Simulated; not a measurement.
Isolated molecules relaxed with PBE0-D4/def2-TZVP; ΔE leaves out vibrations. CBS: MP2 limit from def2 TZ/QZ plus the TZ coupled-cluster correction, frozen cores. This one scheme is used for every species. Functionals use def2-TZVPP. Close contacts that the SMILES don't draw, and that count in the energies: Cl···B 2.09 Å in `BC(C)(C)Cl`.

Reaction (substitution at a C–Cl bond): `BC(C)(C)Cl` + H–F → `BC(C)(C)F` + HCl

| level | ΔE (kcal/mol) |
| --- | --- |
| ωB97X-V | 7.1 |
| ωB97M-V | 9.1 |
| MP2/def2-TZVPP | 14.0 |
| CCSD/def2-TZVPP | 8.1 |

Problem. What does CCSD(T)/CBS give? (An estimate is asked.)

Solution. The calculation gave: +11.3 kcal/mol. The listed levels differ from it by -4.2, -2.2, 2.7, -3.2 kcal/mol.

Largest T1 diagnostic among the species: 0.011.

From PBE to PBE0 (25 % exact exchange), in def2-TZVPP and without D4, ΔE moves by −0.9 kcal/mol. The D4 term adds +2.2 kcal/mol with B3LYP and +1.1 kcal/mol with PBE0; it sums over pairs of atoms, weighted by their polarisabilities, and B3LYP, whose exchange is more repulsive, gets the larger term.

B3LYP here is the variant with VWN-RPA as its local correlation; programs differ in this.

CCSD(T)/CBS has its own doubt, a few kJ/mol and more with outer-core shells, so smaller differences from it don't rank the levels.

Wall times of runs on species here (2 to 13 atoms): B97M-V/def2-TZVPP single point (3 runs), 0.45 to 10 s each; PBE0-D4/def2-TZVPP single point (4 runs), 0.15 to 3.3 s each; wB97M-V/def2-TZVPP single point (4 runs), 0.55 to 13 s each; CCSD(T)/def2-TZVPP single point (4 runs), 0.25 s to 3.5 min each. They ran on 2 to 4 threads of Arm Neoverse V1 (where recorded). Some hosts were shared with other jobs. The program was a development build.
